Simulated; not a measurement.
`C=C(C)BC` → B• + 4 C• + 9 H•  (atomization)

Program: an electronic-structure code. Geometries: PBE0-D4/def2-TZVP. ΔE: electronic, gas phase. CBS: MP2 limit from def2 TZ/QZ plus the TZ coupled-cluster correction, frozen cores. This one scheme is used for every species, atoms too. DFT in def2-TZVPP. Open shells (•) are unrestricted, without spin–orbit coupling. Spin–orbit coupling would lower the free atoms: a little for B, C. One conformer a species, not always the lowest.

```json
{"species": "`C=C(C)BC`", "ωB97X-V energy (Eh)": "-182.68411"}
{"species": "B•", "ωB97X-V energy (Eh)": "-24.65377"}
{"species": "C•", "ωB97X-V energy (Eh)": "-37.84659"}
{"species": "H•", "ωB97X-V energy (Eh)": "-0.50049"}
```

**Question.** Work out ΔE.

**Answer.** ΔE = 9 × (-0.50049) + 4 × (-37.84659) + (-24.65377) − (-182.68411) = 2.13957 Eh = +58.22 eV. CCSD(T)/CBS gives +58.07 eV.

Largest T1 diagnostic among the species: 0.014.

From PBE to PBE0 (25 % exact exchange), in def2-TZVPP and without D4, ΔE moves by −0.61 eV: exact exchange takes away binding that semilocal exchange gives to molecules. The D4 term adds +0.40 eV with B3LYP and +0.21 eV with PBE0; it sums over pairs of atoms, weighted by their polarisabilities, and B3LYP, whose exchange is more repulsive, gets the larger term.

B3LYP here is the variant with VWN-RPA as its local correlation; programs differ in this.

For atomizations the MP2-based limit and the directly extrapolated one differ by several kJ/mol either way, and by 10 to 25 for some Ge, Se and Sn compounds, so smaller differences from it don't rank the levels.

Wall times of runs on species here (14 atoms): PBE0-D4/def2-TZVPP single point, 2.5 s; wB97X-V/def2-TZVPP single point, 7.5 s; PBE0-D4/def2-TZVP relaxation, 55 s; CCSD(T)/def2-TZVPP single point, 3 min. They ran on 4 threads of Arm Neoverse V2. The hosts were shared, and the program was a development build.
